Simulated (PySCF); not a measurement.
# boranes of cluster implantation: computed trends

3 gas-phase species were relaxed and their properties computed with ωB97X-D3(BJ)/def2-SVP // B3LYP-D3(BJ)/def2-SVP (PySCF). The level after // gave the geometry. Delta-SCF ions had no search for a lower state. Excitations are Tamm–Dancoff values on a coarser integration grid. The basis has no diffuse functions, so Rydberg states are missing or too high.

Orbital energies are measured against the vacuum level. The ionisation energy is E(N − 1) − E(N) at the parent's geometry. Excitations are measured from the ground state at its geometry.

A: diborane(6), B2H6 (8 atoms, charge 0, multiplicity 1)
B: decaborane(14), B10H14 (24 atoms, charge 0, multiplicity 1)
C: ortho-carborane (24 atoms, charge 0, multiplicity 1)

| species | HOMO (eV) | LUMO (eV) | HOMO–LUMO gap (eV) | vertical ionisation energy (Delta-SCF) (eV) | S1 excitation (TDA) (eV) | T1 excitation (TDA) (eV) | dipole moment (D) |
|---|---|---|---|---|---|---|---|
| A | -11.78 | 1.28 | 13.06 | 12.15 | 6.94 | 6.48 | 0.00 |
| B | -10.72 | -0.82 | 9.90 | 10.43 | 5.21 | 4.30 | 3.36 |
| C | -11.32 | 1.71 | 13.03 | 10.96 | 7.84 | 7.40 | 4.44 |

The HOMO runs from -11.78 eV (A) to -10.72 eV (B), a spread of 1.06 eV. The LUMO runs from -0.82 eV (B) to 1.71 eV (C), a spread of 2.53 eV. The HOMO–LUMO gap runs from 9.90 eV (B) to 13.06 eV (A), a spread of 3.16 eV. The vertical ionisation energy (Delta-SCF) runs from 10.43 eV (B) to 12.15 eV (A), a spread of 1.72 eV. The S1 excitation (TDA) runs from 5.21 eV (B) to 7.84 eV (C), a spread of 2.63 eV. The vertical ionisation energy (Delta-SCF) plus ε(HOMO) averages -0.09 eV, but only because the signs differ (positive for A, negative for B and C): in each species the orbital energy of this functional is several times further than that from the removal energy.

PBE-D3(BJ)/def2-SVP // B3LYP-D3(BJ)/def2-SVP (PySCF) minus the first level at the same geometries, species by species (eV):

```tsv
species	HOMO–LUMO gap	S1 excitation (TDA)
A	-7.31	-1.02
B	-5.90	-0.91
C	-6.49	-1.23
```

The mean shift of the HOMO–LUMO gap is -6.56 eV. The mean shift of the S1 excitation (TDA) is -1.05 eV.

Limits: lone species in the gas phase, one start for each with no search for lower structures at the DFT level, no frequency check at the DFT level, no zero-point, thermal or spin–orbit terms unless named.

Codes: PySCF.
